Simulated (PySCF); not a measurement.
Structure problem from calculated spectra and properties.

Formula: C7H13P.

- Valence photoelectron: vertical ionisation energy: 8.33 eV [ΔSCF B3LYP/def2-SVPD]
- 1H NMR: chemical shifts (computed TMS as zero) by class: 5.90 (2 H), 2.36 (4 H), 1.07 (1 H), 0.96 (6 H) ppm [GIAO B3LYP/pcSseg-1]
- 13C NMR: chemical shifts (computed TMS as zero) by class: 138.9 (2 C), 36.2 (2 C), 29.6 (1 C), 21.3 (2 C) ppm [GIAO B3LYP/pcSseg-1]
- XPS: P2p3/2 135.6, C1s 290.1 (×2), C1s 290.2, C1s 290.3 (×2), C1s 290.4 (×2), P1s 2149.2 eV [ΔSCF SCAN, pcX-2 on the ionised atom, pcseg-1 elsewhere, spin-free X2C, 2p3/2 from a spin–orbit splitting computed afterwards within the 2p shell]
- Triplet: lowest triplet excitation (Tamm–Dancoff): 4.29 eV [TDA B3LYP/def2-SVPD]
- Dipole: 1.21 D [B3LYP/def2-SVPD]
- UV, strongest line: among the 10 lowest singlet transitions: S10 at 6.89 eV (180 nm, f = 0.081) [TDDFT B3LYP/def2-SVPD]
- NMR, other nuclei: isotropic shieldings of nuclei other than C and H, by class: 309 (1 P) ppm [GIAO B3LYP/pcSseg-1]
- UV, first state: lowest singlet excitation: 5.40 eV (230 nm, f = 0.003) [TDDFT B3LYP/def2-SVPD]
- Rotational structure: rotational constants A, B, C: 2.757, 1.325, 1.119 GHz [PBE0-D3(BJ)/def2-SVP]

Electronic properties: PySCF, gas phase, density fitting. Levels stand in brackets. Geometry: PBE0-D3(BJ)/def2-SVP, one conformer, isolated molecule. Each NMR value is the plain mean over a class of atoms that symmetry, rotation or inversion makes alike.

**Question.** Propose a structure and show how it fits.

**Answer.** Numbering: `[CH3:1][CH:2]([CH3:3])[P:4]1[CH2:5][CH:6]=[CH:7][CH2:8]1`. 7 carbons fall into 4 classes; from least to most shielded: alkene CH carbon [C6/C7] (138.9 ppm, 2 C), ring sp3 carbon bound to phosphorus [C5/C8] (36.2 ppm, 2 C), chain sp3 carbon bound to phosphorus [C2] (29.6 ppm), methyl carbon [C1/C3] (21.3 ppm, 2 C). Hydrogen classes from least to most shielded: 2 H on 2 alkene CH carbons, C6/C7 (5.90 ppm), 4 H on 2 like atoms (sp3 carbon bound to phosphorus), C5/C8 (2.36 ppm), 1 H on an sp3 carbon bound to phosphorus, C2 (1.07 ppm), 6 H on 2 methyl carbons, C1/C3 (0.96 ppm). The other shieldings belong to: 309 ppm, phosphine phosphorus [P4]. The core levels belong to: P2p3/2 135.6 eV, phosphine phosphorus [P4]; C1s 290.1 eV, alkene CH carbon [C6/C7]; C1s 290.2 eV, sp3 carbon bound to phosphorus [C2]; C1s 290.3 eV, sp3 carbon bound to phosphorus [C5/C8]; C1s 290.4 eV, methyl carbon [C1/C3]; P1s 2149.2 eV, phosphine phosphorus [P4]. The first electron is taken from the HOMO, whose largest Löwdin shares are 0.59 on the phosphine phosphorus, 0.12 on an sp3 carbon bound to phosphorus and 0.07 on each of 2 atoms of one kind (sp3 carbon bound to phosphorus). The optimised geometry has point group Cs and is an asymmetric top. Structure: `CC(C)P1CC=CC1`. Computed isomers that give other values at the same levels: `C=C(C)P(C)C1CC1` (rotational constant A: 2.477 GHz; this holds for the one conformer computed); `CC#CPC(C)(C)C` (rotational constant A: 3.079 GHz; this holds for the one conformer computed); `C1CP2CCC1CC2` (lowest singlet excitation: 5.56 eV (223 nm, f = 0.033)). The assignments are read from this structure; whether some other isomer fits the data as well wasn't checked.

Cost: 7 timed runs behind this (inputs of 21 atoms) took 68 s to 7.9 min of wall time each (median 1.9 min), on one thread of various Arm Neoverse and Intel Xeon processors. Of these: B3LYP/pcSseg-1 NMR shielding, 68 s; PBE0-D3(BJ)/def2-SVP geometry optimisation (3 runs), 98 s to 3.4 min each; TDDFT B3LYP/def2-SVPD (2 runs), 88 s to 7.9 min each. Each time covers all that its run computed. The hosts were shared with other jobs, which can slow a run.
